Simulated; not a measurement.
Results of a calculation; reference values are marked as such.
Charge is removed step by step from the 5f up level of the uranium ion U3+, starting from [Rn] 5f(up 3, down 0). Code: a radial shooting solver on a logarithmic mesh with Libxc functionals. Model: scalar-relativistic Kohn-Sham, PBEsol, spin-polarised, spherical densities, finite nucleus; Fermi nuclear charge, rms radius 5.8571 fm.

| removed (e) | E - E(0) (eV) | eigenvalue (eV) | E minus straight line (eV) |
|---|---|---|---|
| 0 | 0.000 | -26.467 | 0.000 |
| 0.25 | 7.045 | -29.816 | -1.295 |
| 0.5 | 14.939 | -33.256 | -1.742 |
| 0.75 | 23.704 | -36.782 | -1.317 |
| 1 | 33.361 | -40.390 | 0.000 |

Removing the whole electron costs 33.361 eV by Delta-SCF, against 26.467 eV from minus the eigenvalue at the starting occupation. Slater's transition state (half an electron removed) gives 33.256 eV. Integrating minus the eigenvalue over the occupation (Janak's theorem) gives 33.314 eV. In this scalar-relativistic scheme the density is built from large components alone, so the theorem holds only approximately. The mean slope of the eigenvalue, de/dn, is 13.9 eV per electron. Ionisation energy of U3+ in the NIST Atomic Spectra Database: 37 eV (measured).

Beside tabulated values, note that scalar-relativistic runs lack spin-orbit coupling.

Cost: 5 timed runs behind this needed 0.35 to 0.36 s of wall time each (median 0.36 s), on one thread (processor not recorded).
